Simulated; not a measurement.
Nudged elastic band run: BF$_{2}$H$_{3}$OS

Input:

```yaml
crystal:
  periodic: [false, false, false]
  atoms:
    - { symbol: B, position_ang: [-0.385529, 0.423876, -0.331541] }
    - { symbol: S, position_ang: [1.420581, 0.680054, -0.79275] }
    - { symbol: F, position_ang: [-1.194548, -0.151956, -1.249035] }
    - { symbol: F, position_ang: [-0.924396, 1.440054, 0.407747] }
    - { symbol: H, position_ang: [0.654658, -0.87246, 1.084132] }
    - { symbol: O, position_ang: [-0.304223, -0.823054, 0.91948] }
    - { symbol: H, position_ang: [1.426827, -0.275829, -1.751428] }
    - { symbol: H, position_ang: [-0.693169, -0.420687, 1.713397] }
magnetization:
  spin_polarized: true
basis:
  gaussian: { orbitals: cc-pVDZ }
hamiltonian:
  xc: pbe0
  dispersion: d4
neb:
  order_check: false
  images: 9
  f_tol: 0.05
  max_iterations: 60
  final_atoms:
    - { symbol: B, position_ang: [-1.09043507, 0.26134646, 0.0281889] }
    - { symbol: S, position_ang: [2.08228863, 0.24339476, -0.476089] }
    - { symbol: F, position_ang: [-1.15265936, -0.19192547, -1.22395555] }
    - { symbol: F, position_ang: [-1.22910885, 1.57361237, 0.23167483] }
    - { symbol: H, position_ang: [1.88154142, -0.96427725, 0.10221694] }
    - { symbol: O, position_ang: [-0.96875895, -0.62249198, 1.03883102] }
    - { symbol: H, position_ang: [1.41081674, -0.12598485, -1.59255235] }
    - { symbol: H, position_ang: [-0.93348356, -0.17367604, 1.8916872] }
  initial_path:
    images:
      - { positions_ang: [[-0.385529, 0.423876, -0.331541], [1.420581, 0.680054, -0.79275], [-1.194548, -0.151956, -1.249035], [-0.924396, 1.440054, 0.407747], [0.654658, -0.87246, 1.084132], [-0.304223, -0.823054, 0.91948], [1.426827, -0.275829, -1.751428], [-0.693169, -0.420687, 1.713397]] }
      - { positions_ang: [[-0.43519766, 0.42672374, -0.31831417], [1.44590425, 0.64134392, -0.75081989], [-1.21363402, -0.12877436, -1.25949434], [-0.95917975, 1.45172137, 0.39927336], [0.70052422, -0.82640418, 0.99562409], [-0.31318663, -0.82406842, 0.91666484], [1.4413305, -0.30665586, -1.70965891], [-0.66635989, -0.43388821, 1.72672702]] }
      - { positions_ang: [[-0.48486633, 0.42957147, -0.30508733], [1.47122749, 0.60263384, -0.70888978], [-1.23272004, -0.10559272, -1.26995368], [-0.99396351, 1.46338875, 0.39079972], [0.74639043, -0.78034836, 0.90711618], [-0.32215026, -0.82508284, 0.91384969], [1.45583399, -0.33748271, -1.66788982], [-0.63955078, -0.44708942, 1.74005703]] }
      - { positions_ang: [[-0.53453499, 0.43241921, -0.2918605], [1.49655074, 0.56392376, -0.66695967], [-1.25180607, -0.08241108, -1.28041302], [-1.02874726, 1.47505612, 0.38232608], [0.79225665, -0.73429254, 0.81860827], [-0.33111389, -0.82609726, 0.91103453], [1.47033749, -0.36830957, -1.62612073], [-0.61274166, -0.46029064, 1.75338705]] }
      - { positions_ang: [[-0.58420365, 0.43526694, -0.27863367], [1.52187399, 0.52521367, -0.62502956], [-1.27089209, -0.05922944, -1.29087236], [-1.06353102, 1.4867235, 0.37385244], [0.83812286, -0.68823672, 0.73010036], [-0.34007752, -0.82711168, 0.90821937], [1.48484099, -0.39913642, -1.58435164], [-0.58593255, -0.47349185, 1.76671706]] }
      - { positions_ang: [[-0.63387232, 0.43811468, -0.26540683], [1.54719724, 0.48650359, -0.58309945], [-1.28997811, -0.0360478, -1.3013317], [-1.09831477, 1.49839087, 0.3653788], [0.88398908, -0.64218091, 0.64159245], [-0.34904115, -0.8281261, 0.90540421], [1.49934448, -0.42996328, -1.54258255], [-0.55912344, -0.48669306, 1.78004708]] }
      - { positions_ang: [[-0.72518487, 0.40276104, -0.20668769], [1.65421551, 0.43788183, -0.56169736], [-1.26251436, -0.06722334, -1.28585647], [-1.12447359, 1.51343517, 0.338638], [1.08349954, -0.70660017, 0.53371735], [-0.47298471, -0.78699928, 0.93208958], [1.48163893, -0.36916759, -1.55257651], [-0.63399546, -0.42408966, 1.8023751]] }
      - { positions_ang: [[-0.81649742, 0.36740739, -0.14796854], [1.76123379, 0.38926006, -0.54029527], [-1.23505061, -0.09839887, -1.27038124], [-1.1506324, 1.52847947, 0.31189721], [1.28301001, -0.77101944, 0.42584225], [-0.59692827, -0.74587246, 0.95877494], [1.46393339, -0.3083719, -1.56257047], [-0.70886749, -0.36148625, 1.82470313]] }
      - { positions_ang: [[-0.90780997, 0.33205375, -0.08924939], [1.86825207, 0.34063829, -0.51889318], [-1.20758686, -0.1295744, -1.25490601], [-1.17679122, 1.54352377, 0.28515642], [1.48252048, -0.83543871, 0.31796715], [-0.72087183, -0.70474563, 0.9854603], [1.44622784, -0.24757622, -1.57256443], [-0.78373951, -0.29888285, 1.84703115]] }
      - { positions_ang: [[-0.99912252, 0.29670011, -0.03053024], [1.97527035, 0.29201653, -0.49749109], [-1.18012311, -0.16074994, -1.23943078], [-1.20295004, 1.55856807, 0.25841562], [1.68203095, -0.89985798, 0.21009204], [-0.84481539, -0.66361881, 1.01214566], [1.42852229, -0.18678053, -1.58255839], [-0.85861153, -0.23627945, 1.86935917]] }
      - { positions_ang: [[-1.09043507, 0.26134646, 0.0281889], [2.08228863, 0.24339476, -0.476089], [-1.15265936, -0.19192547, -1.22395555], [-1.22910885, 1.57361237, 0.23167483], [1.88154142, -0.96427725, 0.10221694], [-0.96875895, -0.62249198, 1.03883102], [1.41081674, -0.12598485, -1.59255235], [-0.93348356, -0.17367604, 1.8916872]] }
```

Run as:

```bash
$ dft run input.yaml --threads 2 --pin off --max-ram 3072MiB --backend cpu --events-out ev --progress --plain --runs-dir out
```

Output, in part (warnings, iteration lines, the closing report on the highest movable image, with atoms numbered from 0):

```
NEB end point (image 0): max|allowed force component| = 2.495e-2 eV/Å (the criterion of neb.relax_end_points is 1.000e-2)
NEB end point (image 10): max|allowed force component| = 8.269e-3 eV/Å (the criterion of neb.relax_end_points is 1.000e-2)
NEB iter   1: max|band force component| = 4.411e0 eV/Å  barrier→ = 1.4226 eV  barrier← = 1.8700 eV  Δτ_max = 0.2000 Å  (313 SCF iters)
NEB iter   2: max|band force component| = 2.602e0 eV/Å  barrier→ = 0.9129 eV  barrier← = 1.3603 eV  Δτ_max = 0.2000 Å  (298 SCF iters)
NEB iter   3: max|band force component| = 8.102e0 eV/Å  barrier→ = 1.5750 eV  barrier← = 2.0224 eV  Δτ_max = 0.0992 Å  (299 SCF iters)
NEB iter   4: max|band force component| = 4.493e0 eV/Å  barrier→ = 0.8194 eV  barrier← = 1.2668 eV  Δτ_max = 0.1955 Å  (275 SCF iters)
NEB iter   5: max|band force component| = 1.314e0 eV/Å  barrier→ = 0.6225 eV  barrier← = 1.0698 eV  Δτ_max = 0.1418 Å  (272 SCF iters)
NEB iter   6: max|band force component| = 6.395e-1 eV/Å  barrier→ = 0.5665 eV  barrier← = 1.0139 eV  Δτ_max = 0.0837 Å  (281 SCF iters)
NEB iter   7: max|band force component| = 3.570e-1 eV/Å  barrier→ = 0.5276 eV  barrier← = 0.9749 eV  CI = image 3  Δτ_max = 0.1217 Å  (275 SCF iters)
NEB iter   8: max|band force component| = 7.808e-1 eV/Å  barrier→ = 0.5735 eV  barrier← = 1.0208 eV  CI = image 3  Δτ_max = 0.0475 Å  (271 SCF iters)
NEB iter   9: max|band force component| = 2.797e-1 eV/Å  barrier→ = 0.5485 eV  barrier← = 0.9958 eV  CI = image 3  Δτ_max = 0.0592 Å  (277 SCF iters)
NEB iter  10: max|band force component| = 2.298e-1 eV/Å  barrier→ = 0.5404 eV  barrier← = 0.9877 eV  CI = image 3  Δτ_max = 0.0454 Å  (285 SCF iters)
NEB iter  11: max|band force component| = 2.512e-1 eV/Å  barrier→ = 0.5363 eV  barrier← = 0.9837 eV  CI = image 3  Δτ_max = 0.0194 Å  (267 SCF iters)
NEB iter  12: max|band force component| = 7.032e-2 eV/Å  barrier→ = 0.5350 eV  barrier← = 0.9824 eV  CI = image 3  Δτ_max = 0.0095 Å  (262 SCF iters)
NEB iter  13: max|band force component| = 4.053e-2 eV/Å  barrier→ = 0.5347 eV  barrier← = 0.9821 eV  CI = image 3  Δτ_max = 0.0000 Å  (480 SCF iters)
Total energy: -19033.48376779 eV, -699.4676271076 hartree
Atom 0 at    -0.585431     0.333446    -0.168737 Å, force    -0.011023    -0.008377     0.017167 eV/Å
Atom 1 at     1.468994     0.492046    -0.563662 Å, force     0.017433    -0.004222    -0.000989 eV/Å
Atom 2 at    -1.250347    -0.079500    -1.268535 Å, force     0.000122     0.010012     0.001256 eV/Å
Atom 3 at    -1.001085     1.476032     0.437245 Å, force    -0.006429    -0.008155    -0.014347 eV/Å
Atom 4 at     0.875657    -0.491810     0.536025 Å, force     0.005135     0.005333    -0.002564 eV/Å
Atom 5 at    -0.349561    -0.776897     0.831799 Å, force    -0.018408     0.013114    -0.000615 eV/Å
Atom 6 at     1.464753    -0.468397    -1.519655 Å, force     0.000183     0.000749    -0.000330 eV/Å
Atom 7 at    -0.622780    -0.484921     1.715522 Å, force     0.012987    -0.008455     0.000422 eV/Å
Dipole moment:     0.274175    -0.304225     0.371510 e Å
```

The forces met the threshold. A vibrational analysis at the climbing image gives one clearly imaginary mode, 1114i cm⁻¹: a first-order saddle point. The orbitals stay closed-shell, which can raise the energy where a bond breaks towards radicals; this wasn't checked here.

Final band (atoms are numbered from 1 in the order of the input):

```csv
image,path coordinate (Å),energy (eV),B1–S2 (Å),H5–O6 (Å),S2–H5 (Å)
0,0.00,0.00,1.88,0.97,2.55
1,0.33,0.03,1.90,0.98,2.30
2,0.65,0.22,1.97,1.04,1.93
3,0.98,0.53,2.10,1.29,1.59
4,1.28,0.24,2.28,1.62,1.42
5,1.58,-0.14,2.57,1.92,1.36
6,1.88,-0.34,2.85,2.19,1.35
7,2.17,-0.41,3.07,2.43,1.35
8,2.47,-0.43,3.19,2.63,1.35
9,2.77,-0.44,3.23,2.81,1.35
10,3.07,-0.45,3.21,3.02,1.35
```

Run time: 6.9 min on 2 threads of Arm Neoverse V1, with other jobs on the host, peak memory 0.27 GiB.
